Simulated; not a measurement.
Results of a calculation; reference values are marked as such.
Ionisation ladder of nobelium, from No XXIII to No XLIV. Each ion is in the ground configuration listed by NIST, and IE = E(next ion) - E(this ion). Level of theory: non-relativistic Kohn-Sham, LDA (Slater exchange, Perdew-Wang correlation), spin-unpolarised, spherical densities, point nucleus; relativity is left out, which matters for an element this heavy (a radial shooting solver on a logarithmic mesh with Libxc functionals).

species,configuration,"IE, Delta-SCF (eV)",<r> HOMO (bohr),"IE, NIST (eV)",kind,error (eV)
No XXIII,[Hg],447.87,1.08,496,theory,-48.1
No XXIV,[Xe] 4f14 5d10 6s1,468.42,1.07,520,theory,-51.6
No XXV,[Xe] 4f14 5d10,712.41,0.656,701,theory,+11.4
No XXVI,[Xe] 4f14 5d9,746.79,0.651,734,theory,+12.8
No XXVII,[Xe] 4f14 5d8,781.55,0.646,768,theory,+13.6
No XXVIII,[Xe] 4f14 5d7,816.69,0.641,805,theory,+11.7
No XXIX,[Xe] 4f14 5d6,852.19,0.637,840,theory,+12.2
No XXX,[Xe] 4f14 5d5,888.05,0.632,875,theory,+13.1
No XXXI,[Xe] 4f14 5d4,924.27,0.627,934,theory,-9.7
No XXXII,[Xe] 4f14 5d3,960.83,0.623,969,theory,-8.2
No XXXIII,[Xe] 4f14 5d2,997.72,0.618,1010,theory,-12.3
No XXXIV,[Xe] 4f14 5d1,1034.9,0.614,1045,theory,-10.1
No XXXV,[Xe] 4f14,1198.9,0.594,1220,theory,-21.1
No XXXVI,[Kr] 4d10 4f14 5s2 5p5,1237.6,0.591,1260,theory,-22.4
No XXXVII,[Kr] 4d10 4f14 5s2 5p4,1276.6,0.587,1300,theory,-23.4
No XXXVIII,[Kr] 4d10 4f14 5s2 5p3,1315.7,0.584,1350,theory,-34.3
No XXXIX,[Kr] 4d10 4f14 5s2 5p2,1355.0,0.581,1500,theory,-145.0
No XL,[Kr] 4d10 4f14 5s2 5p1,1394.3,0.577,1550,theory,-155.7
No XLI,[Kr] 4d10 4f14 5s2,1504.3,0.568,1680,theory,-175.7
No XLII,[Kr] 4d10 4f14 5s1,1543.6,0.565,1730,theory,-186.4
No XLIII,[Kr] 4d10 4f14,2119.7,0.279,1920,theory,+199.7
No XLIV,[Kr] 4d10 4f13,2198.4,0.277,2010,theory,+188.4

Reference values: NIST Atomic Spectra Database (exp. = measured, semi-emp. = semi-empirical, theory = theoretical value adopted there). The ionisation energy per charge of the ion left behind rises most, in proportion, at No XXV ([Xe] 4f14 5d10), from 19.517 to 28.496 eV. Relativity is left out here, which matters for elements this heavy. Spin polarisation and multiplet splitting are left out, so open shells lie too high by an amount that depends on their filling.

Beside tabulated values, note that spin-unpolarised runs miss the spin-polarisation part of the exchange energy of open shells.

Cost: 23 timed runs behind this needed 0.08 to 0.11 s of wall time each (median 0.1 s), on one thread (processor not recorded).
